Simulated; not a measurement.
A set of 12 reactions (group exchange), with CCSD(T)/CBS values in kJ/mol:

```json
{"reaction": "`[AsH2][InH2]` + `N[SiH2]C=O` → `N[SiH]([AsH2])C=O` + `[InH3]`", "ΔE": "48.8"}
{"reaction": "`CCCCCCCCCCO` + `CCCC` → `CCCCCCCCO` + `CCCCCC`", "ΔE": "10.5"}
{"reaction": "`[SiH3][C@H]1O[C@@H]1I` + `[SiH3][SiH]1BC1` → `[SiH3][Si]1([SiH3])BC1` + `IC1CO1`", "ΔE": "-24.5"}
{"reaction": "`CC[CH2][SnH3]` + `S=C[SiH2]Br` → `S=C[SiH2][SnH3]` + `CCCBr`", "ΔE": "89.3"}
{"reaction": "`C[CH](C)[AlH][NH2]` + `N=CC(N)=O` → `N=[CH][AlH][NH2]` + `CC(C)C(N)=O`", "ΔE": "1.2"}
{"reaction": "`B[SiH](F)CC=N` + BH₃ → `BCC=N` + `B[SiH2]F`", "ΔE": "-4.4"}
{"reaction": "`C/C=C(/C)F` + CH₄ → `CC=C(C)C` + H–F", "ΔE": "-24.0"}
{"reaction": "`[OH][Al]([F])[ZnH]` + `CCCF` → `[OH][Al]([F])[CH2]CF` + `[CH3][ZnH]`", "ΔE": "9.5"}
{"reaction": "`O[SiH2]C(O)O` + `C=O` → `O=CC(O)[SiH2]O` + H₂O", "ΔE": "-76.5"}
{"reaction": "`[CH3][GeH2][CH]=O` + `CCCC(C)CC` → `O=[CH][GeH3]` + `CCCC(CC)CC`", "ΔE": "39.9"}
{"reaction": "`CC[O][Ga]([F])[Cl]` + `CCO` → `[OH][Ga]([F])[Cl]` + `CCOCC`", "ΔE": "-13.6"}
{"reaction": "`FC[B](Cl)[GaH2]` + `C1CO1` → `FCC1CO1` + `Cl[BH][GaH2]`", "ΔE": "28.2"}
```

Calculated with an electronic-structure code (gas phase, PBE0-D4/def2-TZVP geometries, no zero-point term in ΔE). CCSD(T)/CBS is the MP2 limit (def2-TZVPP, def2-QZVPP) plus CCSD(T) − MP2 in def2-TZVPP, frozen cores. This one scheme is used for every species. Functionals use def2-TZVPP. B3LYP here is the variant with VWN-RPA as its local correlation; programs differ in this. Elements past krypton have def2 core potentials. For As, Br, Ga, Ge, I, In, Sn outer-core shells are correlated without core-valence functions, which leaves a few kJ/mol of doubt a bond. Scalar relativity is left out up to krypton. One conformer a species, not always the lowest.

Question: Give the mean, mean absolute and largest difference (level minus CCSD(T)/CBS, kJ/mol) for: r2SCAN-D4, PBE0-D4, B3LYP-D4, ωB97M-V, B2PLYP, r2SCAN, PBE0, HF/def2-TZVPP, MP2/def2-TZVPP, CCSD/def2-TZVPP, MP2/def2-QZVPP, SCS-MP2/def2-QZVPP, HF/CBS(def2), MP2/CBS(def2). (Best estimate.)

Answer: Computed: 
| level | mean | mean absolute | largest |
| --- | --- | --- | --- |
| r2SCAN-D4 | -0.1 | 5.9 | 21.8 |
| PBE0-D4 | -0.9 | 5.7 | -12.1 |
| B3LYP-D4 | 1.5 | 4.9 | 17.9 |
| ωB97M-V | 1.6 | 3.5 | 15.8 |
| B2PLYP | 2.0 | 3.4 | 16.2 |
| r2SCAN | 0.2 | 6.0 | 23.5 |
| PBE0 | 0.1 | 5.9 | 15.8 |
| HF/def2-TZVPP | 6.4 | 8.9 | 26.5 |
| MP2/def2-TZVPP | -0.7 | 3.3 | -11.5 |
| CCSD/def2-TZVPP | 0.9 | 2.1 | 8.1 |
| MP2/def2-QZVPP | -0.8 | 4.0 | -11.7 |
| SCS-MP2/def2-QZVPP | 1.0 | 2.1 | 5.0 |
| HF/CBS(def2) | 6.1 | 8.9 | 26.0 |
| MP2/CBS(def2) | -0.7 | 4.6 | -11.6 |

The largest T1 diagnostic in the set is 0.015, for `C=O` (customary mark 0.02).

CCSD(T)/CBS is a level of theory with its own doubt, and the functionals carry their triple-zeta basis error, so these figures describe this set and don't rank the functionals.

Wall-clock times of runs on species here (2 to 33 atoms): PBE0-D4/def2-TZVPP single point (48 runs), 0.15 to 9.5 s each on 2 to 10 threads, plus one NVIDIA H100 GPU for 8 of the runs; CCSD(T)/def2-QZVPP single point (6 runs), 0.75 to 33 s each on 2 threads; MP2/def2-QZVPP single point (40 runs), 3.5 to 53 s each on 2 to 10 threads, plus one NVIDIA H100 GPU for 9 of the runs; PBE0-D4/def2-TZVP vibrational analysis (34 runs), 0.8 s to 6.2 min each on 2 to 4 threads, plus one NVIDIA H100 GPU for 3 of the runs. They ran on various AMD EPYC, Arm Neoverse and Intel Xeon processors (where recorded). Some hosts and some GPUs were shared, so the times are rough. The program was a development build.
